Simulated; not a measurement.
Values are calculated unless marked as measured or tabulated.
Nb3+, 38 electrons, occupied as [Ar] 3d10 4s2 4p5.75 4d2 4f0.25 (fractional occupations, a model configuration). Level of theory: scalar-relativistic Kohn-Sham, BLYP, spin-unpolarised, spherical densities, finite nucleus; Fermi nuclear charge, rms radius 4.324 fm (a radial shooting solver on a logarithmic mesh with Libxc functionals).

Local quantities along the radius. ELF = 1/(1 + alpha^2) is the electron localisation function; alpha = (tau - tau_W)/tau_unif compares the Pauli kinetic energy density with that of the uniform gas. tau is taken from the large components.

r (bohr)	ELF	alpha
0.002549	1.000	0.02231
0.003427	0.999	0.02407
0.004607	0.999	0.02712
0.006194	0.999	0.03227
0.008328	0.998	0.04112
0.0112	0.997	0.05727
0.01505	0.992	0.08935
0.02024	0.975	0.1605
0.02721	0.898	0.3362
0.03658	0.629	0.7678
0.04919	0.334	1.412
0.06613	0.371	1.303
0.08891	0.653	0.7291
0.1195	0.774	0.5409
0.1607	0.577	0.8571
0.2161	0.279	1.609
0.2905	0.526	0.9490
0.3906	0.772	0.5427
0.5251	0.662	0.7146
0.706	0.219	1.889
0.9492	0.455	1.095
1.276	0.781	0.5303
1.716	0.566	0.8752
2.307	0.119	2.727
3.101	0.008	11.11
4.17	0.001	26.98
5.606	0.001	36.61
7.537	0.000	81.06
10.13	0.000	402.3

On this mesh the ELF has minima near r = 0.057, 0.22, 0.71 bohr, which separate the shells, and maxima near 0.12 (0.77), 0.39 (0.77), 1.3 (0.78).

Timing: the calculation behind this took 0.11 s on one thread of Arm Neoverse V2. The host was shared with other jobs.
